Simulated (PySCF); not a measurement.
Level of theory: TPSSh-D3(BJ)/def2-TZVP // PBE0-D3(BJ)/def2-SVP (PySCF 2.14.0). All species are isolated molecules in the gas phase. One relaxed conformer stands for a flexible species; it need not be the lowest. Delta-SCF ions had no search for a lower state. Excitations are Tamm–Dancoff values on a coarser integration grid. The basis has no diffuse functions, so Rydberg states are missing or too high.

Reference species: [Al(Cl)3(CH3CN)] (neutral, multiplicity 1).

| Property | Value |
|---|---|
| S1 excitation (TDA) | 5.06 eV |
| vertical ionisation energy (Delta-SCF) | 9.81 eV |

Changed species: [Al(Cl)3(CH3OH)] (adduct with CH3OH; the reference has adduct with CH3CN).

### Question
Give the shifts of the S1 excitation (TDA) and vertical ionisation energy (Delta-SCF).

### Answer
the S1 excitation (TDA) rises by 1.64 eV, to 6.70 eV; the vertical ionisation energy (Delta-SCF) rises by 0.43 eV, to 10.24 eV.
